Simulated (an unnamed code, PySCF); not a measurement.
CBrF3, SMILES FC(F)(F)Br. Atoms are numbered in the order given.

```xyz
5

F      1.0784    -0.6226    -1.2766
C      0.0000     0.0000    -0.8233
F     -1.0784    -0.6226    -1.2766
F      0.0000     1.2452    -1.2766
Br     0.0000     0.0000     1.1259
```

Coordinates come from a B3LYP-D3(BJ)/def2-SVP optimisation.

Vertical ionisation energy (IE) and electron affinity (EA) in eV. Rows of orbital energies are one-electron estimates. Where ΔSCF, EOM or ADC give a negative EA the extra electron is unbound and the value depends on the basis.

```csv
level,IE,EA
"−ε(HOMO), −ε(LUMO), HF/def2-TZVP (PySCF)",12.42,-2.93
"−ε(HOMO), −ε(LUMO), PBE/def2-TZVP (PySCF)",7.74,2.04
"ΔSCF, CAM-B3LYP/def2-SVPD (unnamed code), final states of multiplicity 2 and 2",12.06,-0.62
"ΔSCF, PBE/def2-SVPD (unnamed code), final states of multiplicity 2 and 2",11.70,-0.60
```

### Question
What vertical singlet–triplet gap does ΔSCF give with CAM-B3LYP/def2-SVPD (unnamed code) and with PBE/def2-SVPD (unnamed code)? (The exact figures need the calculation; the answer reports its results.)

### Answer
5.58 and 5.60 eV (triplet above singlet where positive).
